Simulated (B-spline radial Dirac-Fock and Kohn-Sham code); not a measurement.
The computed values come from a radial atomic solver: Dirac-Fock ΔSCF + Breit + QED. No correlation.

Q: Identify the element and charge state from the binding energies below (tabulated ground configuration; the least bound level is included).

```
level  binding energy (eV)
   L2              35795.0
   L3              26620.7
   M2              10171.5
   N3               2897.5
   N7               1911.9
   O2               1554.0
 O4,5               1167.2
```

A: Mt³⁴⁺: Z = 109 with 75 electrons, [Xe] 4f14 5d7.

Q: Identify the element and charge state from the binding energies below (tabulated ground configuration; the least bound level is included).

```
level  binding energy (eV)
    K              37956.4
   L1               8508.9
 L2,3               8011.5
```

A: Xe⁴⁵⁺: Z = 54 with 9 electrons, [He] 2s2 2p5. The hydrogen-like estimate √(E/Ry) = 52.8 for the K level lies 1.2 below Z (screening lowers it, relativity raises it); the outermost level, at 8011.5 eV, fixes the charge.

Q: Identify the element and charge state from the binding energies below (tabulated ground configuration; the least bound level is included).

```
level  binding energy (eV)
   2s               7780.7
   3s               1768.6
   4s                395.6
4d5/2                171.3
5p1/2                58.06
5p3/2                54.07
   4f                38.48
```

A: Sm³⁺: Z = 62 with 59 electrons, [Xe] 4f5.

Q: An atom or ion in its tabulated ground configuration has these computed binding energies (the last is its least bound level). Which is it?

| level | binding energy (eV) |
| --- | --- |
| K | 62907.1 |
| L2 | 11549.5 |
| M2 | 3684.9 |
| M4 | 3087.0 |
| M5 | 3037.4 |
| N1 | 1782.0 |
| N2,3 | 1640.5 |

A: Yb³⁶⁺: Z = 70 with 34 electrons, [Ar] 3d10 4s2 4p4. The hydrogen-like estimate √(E/Ry) = 68.0 for the K level lies 2.0 below Z (screening lowers it, relativity raises it); the outermost level, at 1640.5 eV, fixes the charge.

Q: Identify the element and charge state from the binding energies below (tabulated ground configuration; the least bound level is included).

```
level  binding energy (eV)
   2s              19897.2
2p3/2              15915.2
4p1/2               1165.8
4p3/2                974.5
4d5/2                690.0
4f5/2                361.2
   6p                57.77
```

A: Ac⁴⁺: Z = 89 with 85 electrons, [Xe] 4f14 5d10 6s2 6p5.
